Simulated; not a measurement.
Results of a calculation; reference values are marked as such.
The iridium ion Ir3+, configuration [Xe] 4f14 5d6. Level of theory: scalar-relativistic Kohn-Sham, r2SCAN, spin-polarised, spherical densities, finite nucleus; open shells are filled with parallel spins first (spin-orbit coupling, left out, can overturn this in heavy ions); meta-GGA in the generalised Kohn-Sham scheme; Fermi nuclear charge, rms radius 5.4032 fm (a radial shooting solver on a logarithmic mesh with Libxc functionals).

Unscreened Slater integrals over Kohn-Sham orbitals (cm^-1). They are taken over the spin-up orbitals.

integral    value
F0(5d,5d)  129680
F2(5d,5d)   68127
F4(5d,5d)   45325
F0(5d,5p)  146710
F2(5d,5p)   73227
G1(5d,5p)   88129
G3(5d,5p)   54660
F0(5d,4f)  166640
F2(5d,4f)   39372
F4(5d,4f)   18445
G1(5d,4f)   13499
G3(5d,4f)   12476
G5(5d,4f)  9916.1
F0(5p,5p)  174610
F2(5p,5p)   94368
F0(5p,4f)  214570
F2(5p,4f)   67047
G2(5p,4f)   26742
G4(5p,4f)   22246
F0(4f,4f)  375710
F2(4f,4f)  184940
F4(4f,4f)  117410
F6(4f,4f)   84877

Derived for the open shells (J is the average intra-shell exchange parameter used in DFT+U). 5d: Racah B = F2/49 - 5 F4/441 = 876.4 cm^-1, C = 35 F4/441 = 3597 cm^-1, C/B = 4.10, F4/F2 = 0.665, J = (F2 + F4)/14 = 8104 cm^-1.

Time and hardware: the calculation behind this needed 0.26 s on one thread (processor not recorded).
